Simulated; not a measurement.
H2N, charge -1, singlet, geometry from GFN2-xTB (a state made from the parent by changing its charge) (a gas-phase anion, which may not be bound at this level).

Here is a job for the program.
Input:
```yaml
crystal:
  periodic: [false, false, false]
  atoms:
    - {symbol: N, position_ang: [0.00830871, 0.14420838, 0.03600876]}
    - {symbol: H, position_ang: [-0.83900747, -0.45692595, -0.13059056]}
    - {symbol: H, position_ang: [0.78084648, -0.55253269, -0.12147079]}
basis:
  gaussian:
    orbitals: cc-pVDZ
hamiltonian:
  xc: cam_b3lyp
total_charge: -1
```

What does this run give for the total energy, number of basis functions?


- total energy: -55.811762 Ha
- number of basis functions: 24

A gas-phase anion may not be bound at this level; its values then depend on the basis.
